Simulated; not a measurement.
The argon ion Ar4+, configuration [He] 2s2 2p5 3s2 3p2 4f1 (not the ground configuration).

Method: scalar-relativistic Kohn-Sham, LDA (Slater exchange, Perdew-Wang correlation), spin-polarised, spherical densities, finite nucleus; open shells are filled with parallel spins first; Fermi nuclear charge, rms radius 3.4274 fm; computed with a radial shooting solver on a logarithmic mesh with Libxc functionals.

Energy parts (hartree):
| part | energy |
|---|---|
| total | -511.54751 |
| kinetic | 514.10126 |
| electron-nucleus | -1175.90801 |
| Hartree | 176.14694 |
| exchange-correlation | -25.88769 |

Orbitals (lengths in bohr, moments of r in powers of bohr; <r^-3> diverges for s and p1/2; r(max) is where P^2 peaks; r(90%) holds 90 % of the orbital's charge):
| orbital | occ. | eigenvalue (hartree) | r(max) | <r^-3> | r(90%) |
|---|---|---|---|---|---|
| 1s up | 1 | -119.1104 | 0.05621 | - | 0.153 |
| 1s down | 1 | -118.9800 | 0.05618 | - | 0.153 |
| 2s up | 1 | -14.88617 | 0.3344 | - | 0.630 |
| 2s down | 1 | -14.70220 | 0.3352 | - | 0.632 |
| 2p up | 3 | -12.58875 | 0.2742 | 135.5 | 0.599 |
| 2p down | 2 | -12.37446 | 0.2752 | 134.5 | 0.601 |
| 3s up | 1 | -3.55404 | 1.053 | - | 1.73 |
| 3s down | 1 | -3.40068 | 1.058 | - | 1.75 |
| 3p up | 2 | -2.94648 | 1.077 | 19.61 | 1.83 |
| 3p down | 0 | -2.79553 | 1.085 | 19.25 | 1.86 |
| 3d up | 0 | -2.04669 | 1.032 | 1.894 | 2.00 |
| 3d down | 0 | -1.90998 | 1.041 | 1.838 | 2.05 |
| 4s up | 0 | -1.35585 | 2.505 | - | 3.75 |
| 4s down | 0 | -1.27862 | 2.541 | - | 3.82 |
| 4p up | 0 | -1.16933 | 2.699 | 4.834 | 4.06 |
| 4p down | 0 | -1.09588 | 2.749 | 4.661 | 4.16 |
| 4f up | 1 | -0.72954 | 2.833 | 0.07742 | 4.75 |
| 4f down | 0 | -0.66866 | 2.972 | 0.06645 | 5.03 |
| 5f up | 0 | -0.42401 | 6.054 | 0.04051 | 8.46 |
| 5f down | 0 | -0.40090 | 6.423 | 0.03448 | 8.94 |

The highest occupied level is 4f up at -19.852 eV. The configuration is held as typed, so some empty levels lie below it. The density falls to 0.001 e/bohr^3 at r = 4.11 bohr. Spin moment in Bohr magnetons: 4. Summed over all electrons, <r^2> = 19.48 bohr^2, which gives a Langevin (diamagnetic) susceptibility term of -15.4 x 10^-6 cm^3/mol.

Time and hardware: the run behind this took 0.17 s of wall time on one thread (processor not recorded).
